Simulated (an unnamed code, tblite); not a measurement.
Cost and result up the ladder for Cd(vinyl)2 (C4H6Cd) (11 atoms). Charge 0, multiplicity 1. Geometry: PBE0-D4/def2-SVP.

```xyz
11

Cd   -0.391    0.247    0.154
C    -0.132    1.610   -1.417
C     1.059    2.056   -1.841
H    -1.014    1.997   -1.947
H     2.009    1.742   -1.392
H     1.152    2.769   -2.672
C    -0.631   -1.131    1.715
C    -0.428   -2.450    1.596
H    -0.940   -0.773    2.708
H    -0.119   -2.925    0.656
H    -0.564   -3.140    2.440
```

The unnamed code on 4 threads of Arm Neoverse V1 on a shared host; xTB runs through tblite. Times are rough, summed over both states, and most runs start from the orbitals of an earlier one. PBE0-D4/def2-TZVP serves as the yardstick here, not as an exact answer. The other state is a triplet.

In the def2 sets Cd takes a core potential; there is no spin–orbit coupling. The xTB rows come from tblite.

xTB has no spin-polarisation term.

```
              level  functions  wall time  vertical triplet (eV)  difference from PBE0-D4/def2-TZVP (eV)
           GFN2-xTB         26          -                   3.75                                   -0.30
           GFN1-xTB         32          -                   3.80                                   -0.25
   PBE-D4/def2-TZVP        200      9.1 s                   4.22                                    0.16
  PBE0-D4/def2-TZVP        200       10 s                   4.05                                    0.00
r2SCAN-D4/def2-TZVP        200       12 s                   3.92                                   -0.13
```
